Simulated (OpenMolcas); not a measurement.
# Ionisation energies of francium

```json
{
 "Program": "OpenMolcas",
 "Basis": "ANO-RCC-VTZP [9s8p5d3f2g]",
 "Scalar Hamiltonian": "DKH2, point nucleus",
 "Spin-orbit coupling": "state interaction with AMFI integrals over the reference wave functions, term energies averaged over their components"
}
```

Active shells in each charge state: the valence s, p shells, with orbitals averaged over the low states. Where CASPT2's correlated closed shells are named, they are those of the first ion.

A. CASSCF
B. SS-CASPT2, IPEA 0.25 Eh, imaginary shift 0.1 Eh (closed shells correlated: 6s 6p)
C. SS-CASPT2, IPEA 0 Eh, imaginary shift 0.1 Eh (closed shells correlated: 6s 6p)
D. SS-CASPT2, IPEA 0.25 Eh, imaginary shift 0.1 Eh (closed shells correlated: 5d 6s 6p)
E. SS-CASPT2, IPEA 0.25 Eh, imaginary shift 0.1 Eh (closed shells correlated: none)

Energies in eV between the lowest computed levels, named as in B; reference values from the NIST Atomic Spectra Database with their kind.

```tsv
From	To	A	B	C	D	E	Spin-orbit share in B	Reference
Fr 7s ²S_1/2	Fr+ 6p⁶ ¹S₀	3.564	3.887	3.921	3.931	3.564	+0.000	4.073 (measured)
```

Error against the reference values, in %:

```json
{"From": "Fr", "Reference": "measured", "A": "-12.5", "B": "-4.6", "C": "-3.7", "D": "-3.5", "E": "-12.5"}
```

Absolute error against the one measured value: A 0.51 eV, B 0.19 eV, C 0.15 eV, D 0.14 eV, E 0.51 eV.

Time and hardware: the OpenMolcas run behind this needed 33 s of wall time on one thread (processor not recorded).
